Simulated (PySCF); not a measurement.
All values below come from PySCF with ωB97X-D3(BJ)/def2-TZVP // B3LYP-D3(BJ)/def2-SVP. All species are isolated molecules in the gas phase. One relaxed conformer stands for a flexible species; it need not be the lowest. Excitations are Tamm–Dancoff values on a coarser integration grid. The basis has no diffuse functions, so Rydberg states are missing or too high.

Reference species (SMILES): `[CH3][In]([CH3])[CH3]` (neutral, multiplicity 1).

- HOMO–LUMO gap: 10.11 eV
- S1 excitation (TDA): 5.00 eV

Changed species: `C[N](C)[In]([CH3])[N](C)C` (C–N–In–N torsion 13°, N–In–N–C torsion 11°) (2 of 3 CH3 replaced by N(CH3)2; the reference has 0 of 3 CH3 replaced by N(CH3)2).

Task: Give the shifts of the HOMO–LUMO gap and S1 excitation (TDA).

Result: the HOMO–LUMO gap falls by 1.05 eV, to 9.06 eV; the S1 excitation (TDA) decreases by 0.45 eV, to 4.55 eV.
